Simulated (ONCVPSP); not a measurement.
# Building the ONCV potential for Es (LDA (Perdew-Zunger), scalar-relativistic).

Input for ONCVPSP 4.0.1:

```
# ATOM AND REFERENCE CONFIGURATION
# atsym  z   nc   nv     iexc    psfile
  Es 99.00   13    4        3      upf
#
#   n    l    f
    1    0    2.00
    2    0    2.00
    2    1    6.00
    3    0    2.00
    3    1    6.00
    3    2   10.00
    4    0    2.00
    4    1    6.00
    4    2   10.00
    4    3   14.00
    5    0    2.00
    5    1    6.00
    5    2   10.00
    5    3   11.00
    6    0    2.00
    6    1    6.00
    7    0    2.00
#
# PSEUDOPOTENTIAL AND OPTIMIZATION
# lmax
    3
#
#   l,   rc,      ep,       ncon, nbas, qcut
    0    1.80    0.00    5    8    5.00
    1    1.95    0.00    4    7    6.50
    2    1.45    0.16    3    7    5.60
    3    1.20    0.00    4    8   14.30
#
# LOCAL POTENTIAL
# lloc, lpopt,  rc(5),   dvloc0
    4    5    0.95    2.00
#
# VANDERBILT-KLEINMAN-BYLANDER PROJECTORs
# l, nproj, debl
    0    2    0.60
    1    1    0.80
    2    3    1.10
    3    2    0.90
#
# MODEL CORE CHARGE
# icmod, fcfact, rcfact
    0    0.00    0.00
#
# LOG DERIVATIVE ANALYSIS
# epsh1, epsh2, depsh
   -4.00    5.00    0.02
#
# OUTPUT GRID
# rlmax, drl
    6.00    0.01
#
# TEST CONFIGURATIONS
# ncnf
    4
# nvcnf
#   n    l    f
    4
    5    3   11.00
    6    0    2.00
    6    1    6.00
    7    0    1.00
#
    4
    5    3   11.00
    6    0    2.00
    6    1    6.00
    7    0    0.00
#
    4
    5    3   10.00
    6    0    2.00
    6    1    6.00
    7    0    0.00
#
    4
    5    3   12.00
    6    0    2.00
    6    1    6.00
    7    0    0.00
#
```

Command:

```bash
oncvpsp.x < Es.dat > Es.out
```

The program printed (shortened: citation, most of the input echo, consistency checks and plot data are left out):

```
ONCVPSP  (Optimized Norm-Conservinng Vanderbilt PSeudopotential)
scalar-relativistic version 4.0.1

#   n    l    f        energy (Ha)
    1    0    2.00    -5.1182386E+03
    2    0    2.00    -9.8491904E+02
    2    1    6.00    -7.9365320E+02
    3    0    2.00    -2.5432196E+02
    3    1    6.00    -2.0219583E+02
    3    2   10.00    -1.6237147E+02
    4    0    2.00    -6.7425346E+01
    4    1    6.00    -5.0474011E+01
    4    2   10.00    -3.5318858E+01
    4    3   14.00    -1.9881559E+01
    5    0    2.00    -1.5431282E+01
    5    1    6.00    -9.9991366E+00
    5    2   10.00    -4.8321979E+00
    5    3   11.00    -1.7227570E-01
    6    0    2.00    -2.1477357E+00
    6    1    6.00    -9.0924953E-01
    7    0    2.00    -1.5512332E-01

Reference configufation results
  iterations    33
  all-electron total energy (Ha)   -3.38146482D+04

Begin loop to  construct optimized pseudo wave functions
and semi-local pseudopoentials for all angular momenta

Calculating optimized projector #   1

 for l=   0

    Fraction of norm inside rc  0.898251
    Optimizing pswf for qcut=   5.00 a_B^-1,  ecut=  12.49 Ha
    Residual kinetic energy error=  8.40D-03 Ha

    Energy error per electron        Cutoff
         Ha          eV             Ha
         0.01000     0.27211       12.12
         0.00100     0.02721       42.04
         0.00010     0.00272       51.78
         0.00001     0.00027       58.09

Calculating optimized projector #   2

 for l=   0

    Fraction of norm inside rc  0.039876
    Optimizing pswf for qcut=   5.00 a_B^-1,  ecut=  12.49 Ha
    Residual kinetic energy error=  1.67D-03 Ha

    Energy error per electron        Cutoff
         Ha          eV             Ha
         0.01000     0.27211        8.95
         0.00100     0.02721       13.84
         0.00010     0.00272       38.76
         0.00001     0.00027       52.85

Calculating optimized projector #   1

 for l=   1

    Fraction of norm inside rc  0.750739
    Optimizing pswf for qcut=   6.51 a_B^-1,  ecut=  21.17 Ha
    Residual kinetic energy error=  1.02D-05 Ha

    Energy error per electron        Cutoff
         Ha          eV             Ha
         0.01000     0.27211       11.30
         0.00100     0.02721       15.56
         0.00010     0.00272       18.65
         0.00001     0.00027       21.25

   Wellstate for l =  2  n =  6
     eigenvalue =   0.1600
     asymptotic potential =   0.6600
     half-point radius =  3.1115

   Wellstate for l =  2  n =  7
     eigenvalue =   1.2600
     asymptotic potential =   1.7600
     half-point radius =  3.6486

   Wellstate for l =  2  n =  8
     eigenvalue =   2.3600
     asymptotic potential =   2.8600
     half-point radius =  4.0090

Calculating optimized projector #   1

 for l=   2

    Fraction of norm inside rc  0.117246
    Optimizing pswf for qcut=   5.60 a_B^-1,  ecut=  15.68 Ha
    Residual kinetic energy error=  2.42D-03 Ha

    Energy error per electron        Cutoff
         Ha          eV             Ha
         0.01000     0.27211        5.13
         0.00100     0.02721       58.93
         0.00010     0.00272      125.33

Calculating optimized projector #   2

 for l=   2

    Fraction of norm inside rc  0.092205
    Optimizing pswf for qcut=   5.60 a_B^-1,  ecut=  15.68 Ha
    Residual kinetic energy error=  1.30D-02 Ha

    Energy error per electron        Cutoff
         Ha          eV             Ha
         0.01000     0.27211       18.04
         0.00100     0.02721       98.83
         0.00010     0.00272      162.62

Calculating optimized projector #   3

 for l=   2

    Fraction of norm inside rc  0.073834
    Optimizing pswf for qcut=   5.60 a_B^-1,  ecut=  15.68 Ha
    Residual kinetic energy error=  4.26D-02 Ha

    Energy error per electron        Cutoff
         Ha          eV             Ha
         0.01000     0.27211       24.81
         0.00100     0.02721      111.45
         0.00010     0.00272      206.62

   Wellstate for l =  3  n =  6
     eigenvalue =   0.7277
     asymptotic potential =   1.2277
     half-point radius =  4.6672

Calculating optimized projector #   1

 for l=   3

    Fraction of norm inside rc  0.631035
    Optimizing pswf for qcut=  14.32 a_B^-1,  ecut= 102.48 Ha
    Residual kinetic energy error=  1.12D-06 Ha

    Energy error per electron        Cutoff
         Ha          eV             Ha
         0.01000     0.27211       63.55
         0.00100     0.02721       76.52
         0.00010     0.00272       86.72
         0.00001     0.00027       94.38

Calculating optimized projector #   2

 for l=   3

    Fraction of norm inside rc  0.048861
    Optimizing pswf for qcut=  14.32 a_B^-1,  ecut= 102.48 Ha
    Residual kinetic energy error=  1.32D-07 Ha

    Energy error per electron        Cutoff
         Ha          eV             Ha
         0.01000     0.27211       49.19
         0.00100     0.02721       65.29
         0.00010     0.00272       78.17
         0.00001     0.00027       88.48

Construct Vanderbilt / Kleinmman-Bylander projectors

B matrix Hermiticity error, ll=   0
   1   2    2.3041E-04

  Orthonormal projector coefficients  2.1818E+01  2.7907E+00

B matrix Hermiticity error, ll=   2
   1   2    9.6170E-05
   1   3   -1.7787E-04
   2   3    8.0604E-05

  Orthonormal projector coefficients -8.7311E+01 -2.6652E+01  5.5097E+00

B matrix Hermiticity error, ll=   3
   1   2    1.4729E-04

  Orthonormal projector coefficients -4.3775E+00 -1.5409E+00

Pseudoatom total energy -142.764216

Diagnostic tests using Vanderbilt-Kleinman-Bylander pseudopotentials
  1 or more projectors used as specified by nproj input data

   l    rcore       rmatch      e in        delta e   norm test  slope test

   0   1.8105795   1.8655526  -2.1477357   0.0000005   1.0001962   1.0001963
   0   1.8105795   1.8655526  -0.1551233   0.0000032   1.0000488   1.0000410

   1   1.9570023   2.0164211  -0.9092495  -0.0000044   0.9999969   1.0000072

run_diag: lschvkbbe ERROR   1   3   2  60  1.59999998E-01  9.39999979E-02
   2   1.4510832   1.4951412   0.1600000  -0.0660000   0.2697745   0.2571394
run_diag: lschvkbbe ERROR   2   3   2  60  1.26000000E+00  1.08400000E+00
   2   1.4510832   1.4951412   1.2600000  -0.1760000   0.0597954   0.0253283
run_diag: lschvkbbe ERROR   3   3   2  60  2.36000000E+00  2.07400000E+00
   2   1.4510832   1.4951412   2.3600000  -0.2860000   0.0507429   0.0749708

   3   1.2054658   1.2420664  -0.1722757  -0.0001252   1.0002716   1.0000584
   3   1.2054658   1.2420664   0.7277243  -0.0003208   1.0006199   1.0006199

 Testing for bound ghosts
   n   l    E NL Schr. Eq   E Basis Diag.   E Cutoff

       0                      -12.828983     80.51  WARNING - GHOST(-)
   1   0       -2.147735       -2.147733     80.51
   2   0       -0.155120       -0.083935     80.51

       1                       -7.204180     40.46  WARNING - GHOST(-)
   2   1       -0.909254       -0.909178     40.46

       2                       -5.032374    162.04  WARNING - GHOST(-)

   4   3       -0.172401       -0.164541    267.35

 Testing for highly-localized positive-energy ghosts
       l    <radius>/rc     E Basis Diag.   E Cutoff

       2        0.439562        0.800951    162.04  WARNING - GHOST(+)

Test configuration 0

   n   l     f        eae           eps        diff
   1   0  2.0000-5118.23855136
   2   0  2.0000 -984.91904261
   2   1  6.0000 -793.65320049
   3   0  2.0000 -254.32195634
   3   1  6.0000 -202.19583206
   3   2 10.0000 -162.37147123
   4   0  2.0000  -67.42534611
   4   1  6.0000  -50.47401118
   4   2 10.0000  -35.31885832
   4   3 14.0000  -19.88155915
   5   0  2.0000  -15.43128234
   5   1  6.0000   -9.99913665
   5   2 10.0000   -4.83219793
   5   3 11.0000   -0.17227570   -0.17240092   -1.25D-04
   6   0  2.0000   -2.14773570   -2.14773517    5.27D-07
   6   1  6.0000   -0.90924953   -0.90925391   -4.38D-06
   7   0  2.0000   -0.15512332   -0.15512007    3.25D-06

    Total energies and differences
      AE_ref= -3.38146482D+04  AE_tst= -3.38146482D+04  dif=  0.00D+00
      PS_ref= -1.42764216D+02  PS_tst= -1.42764216D+02  dif=  8.53D-14
      PSP excitation error= -8.53D-14

Test configuration 1

   n   l     f        eae           eps        diff
   1   0  2.0000-5118.48907563
   2   0  2.0000 -985.16862374
   2   1  6.0000 -793.90279374
   3   0  2.0000 -254.57070028
   3   1  6.0000 -202.44456912
   3   2 10.0000 -162.62023367
   4   0  2.0000  -67.67423691
   4   1  6.0000  -50.72292896
   4   2 10.0000  -35.56777219
   4   3 14.0000  -20.13037874
   5   0  2.0000  -15.68031268
   5   1  6.0000  -10.24837499
   5   2 10.0000   -5.08183347
   5   3 11.0000   -0.42244876   -0.42261181   -1.63D-04
   6   0  2.0000   -2.39963864   -2.39957655    6.21D-05
   6   1  6.0000   -1.16036788   -1.16037218   -4.30D-06
   7   0  1.0000   -0.35938096   -0.35936937    1.16D-05

    Total energies and differences
      AE_ref= -3.38146482D+04  AE_tst= -3.38143932D+04  dif=  2.55D-01
      PS_ref= -1.42764216D+02  PS_tst= -1.42509124D+02  dif=  2.55D-01
      PSP excitation error= -1.88D-04

Test configuration 2

   n   l     f        eae           eps        diff
   1   0  2.0000-5118.77666835
   2   0  2.0000 -985.45467613
   2   1  6.0000 -794.18886038
   3   0  2.0000 -254.85541630
   3   1  6.0000 -202.72927230
   3   2 10.0000 -162.90497761
   4   0  2.0000  -67.95916062
   4   1  6.0000  -51.00788925
   4   2 10.0000  -35.85272312
   4   3 14.0000  -20.41518241
   5   0  2.0000  -15.96537300
   5   1  6.0000  -10.53372642
   5   2 10.0000   -5.36773903
   5   3 11.0000   -0.70865807   -0.70888685   -2.29D-04
   6   0  2.0000   -2.68843036   -2.68825764    1.73D-04
   6   1  6.0000   -1.44685610   -1.44682654    2.96D-05

    Total energies and differences
      AE_ref= -3.38146482D+04  AE_tst= -3.38139249D+04  dif=  7.23D-01
      PS_ref= -1.42764216D+02  PS_tst= -1.42040423D+02  dif=  7.24D-01
      PSP excitation error= -5.05D-04

Test configuration 3

   n   l     f        eae           eps        diff
   1   0  2.0000-5119.35838193
   2   0  2.0000 -986.04526764
   2   1  6.0000 -794.77905312
   3   0  2.0000 -255.45522553
   3   1  6.0000 -203.32910863
   3   2 10.0000 -163.50451911
   4   0  2.0000  -68.55732192
   4   1  6.0000  -51.60564308
   4   2 10.0000  -36.45044955
   4   3 14.0000  -21.01395755
   5   0  2.0000  -16.56013368
   5   1  6.0000  -11.12495987
   5   2 10.0000   -5.95164977
   5   3 10.0000   -1.25399929   -1.25495428   -9.55D-04
   6   0  2.0000   -3.21708868   -3.21764606   -5.57D-04
   6   1  6.0000   -1.93216807   -1.93127298    8.95D-04

    Total energies and differences
      AE_ref= -3.38146482D+04  AE_tst= -3.38129472D+04  dif=  1.70D+00
      PS_ref= -1.42764216D+02  PS_tst= -1.41063866D+02  dif=  1.70D+00
      PSP excitation error=  6.48D-04

Test configuration 4

   n   l     f        eae           eps        diff
   1   0  2.0000-5118.28699401
   2   0  2.0000 -984.95854097
   2   1  6.0000 -793.69301021
   3   0  2.0000 -254.35273901
   3   1  6.0000 -202.22654233
   3   2 10.0000 -162.40247905
   4   0  2.0000  -67.45666505
   4   1  6.0000  -50.50550710
   4   2 10.0000  -35.35028424
   4   3 14.0000  -19.91210903
   5   0  2.0000  -15.46309593
   5   1  6.0000  -10.03317548
   5   2 10.0000   -4.87129860
   5   3 12.0000   -0.24176045   -0.24180514   -4.47D-05
   6   0  2.0000   -2.22687359   -2.22652809    3.46D-04
   6   1  6.0000   -1.01823293   -1.01886381   -6.31D-04

    Total energies and differences
      AE_ref= -3.38146482D+04  AE_tst= -3.38143932D+04  dif=  2.55D-01
      PS_ref= -1.42764216D+02  PS_tst= -1.42507448D+02  dif=  2.57D-01
      PSP excitation error= -1.83D-03
```

Note: ghosts flagged at negative energy: s at -349.1 eV, p at -196.0 eV, d at -136.9 eV; GHOST(+) flagged for d at 21.8 eV. A true bound ghost makes a file unfit for plane-wave use.

The run took about 7.9 s on one core of a shared server CPU.
